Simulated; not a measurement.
The gradient vanishes at this geometry of germylsilane.

```xyz
8

Si    -1.2008     0.1183     0.0162
Ge     1.1768    -0.1159    -0.0159
H     -1.8019    -0.8471     0.9880
H     -1.5779     1.5074     0.4236
H     -1.7652    -0.1536    -1.3422
H      1.5814    -1.5499    -0.4358
H      1.8127     0.8776    -1.0183
H      1.7747     0.1631     1.3845
```
Charge 0, spin multiplicity 1.

Question: A frequency calculation with PBE/def2-TZVP, unrestricted as run follows. What does it show?

Answer: Minimum. Harmonic wavenumbers (cm⁻¹): 115, 344, 347, 347, 571, 571, 751, 852, 852, 852, 909, 909 (the lowest ones). No other multiplicity that converged ends lower. At this point <S²> = 0.00.
